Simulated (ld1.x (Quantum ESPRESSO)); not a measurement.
**revPBE PAW dataset for tantalum (Ta), scalar-relativistic all-electron reference.**

```
Element                 : Ta (Z = 73)
Generator               : ld1.x (Quantum ESPRESSO) 7.5
Type                    : PAW
Functional              : revPBE
Relativity              : scalar-relativistic
Frozen core             : [Xe] 4f14
Valence charge          : 5
Reference configuration : 5d3 6s1.75 6p0.25
Partial waves           : 6s (bound): rcut 2.75, rcutus 3.00 bohr; 6s channel at 1.05 Ry: rcut 2.75, rcutus 3.00 bohr; 6p (bound): rcut 3.25, rcutus 4.10 bohr; 6p channel at 1.25 Ry: rcut 3.25, rcutus 4.10 bohr; 5d (bound): rcut 2.50, rcutus 2.85 bohr; 5d channel at 1.25 Ry: rcut 2.50, rcutus 2.85 bohr
Local potential         : all-electron potential smoothed inside 2.25 bohr (lloc = -1)
Core correction         : Bessel-smoothed model core inside 2.80 bohr
Augmentation charge     : BESSEL, radius 1.85 bohr
```

(1) Does the potential have ghost states?

(2) Is the overlap operator S = 1 + Σ q|β⟩⟨β| positive definite (Bessel basis up to 400 Ry)?

Results:

(1) Ghost state, extra bound levels that the all-electron valence spectrum of the same l lacks: s at -5.9 eV (d not tested). A true bound ghost makes a file unfit for plane-wave use. The logarithmic derivative shows an extra or strongly shifted pseudo pole above the reference energy (p near 1.78 Ry).

(2) No: its lowest eigenvalue is -0.351, in the d channel, so the generalised eigenproblem breaks down once the basis is large enough.

Test run stopped at test 1 of 7 (negative rho).

Its overlap operator is not positive definite in a basis up to 400 Ry (lowest eigenvalue d -0.35), so the file is unfit for use: the generalised eigenproblem breaks down once the basis is large enough, and its test numbers describe a broken file.

The run behind this needed 2.4 s on one thread (processor not recorded).
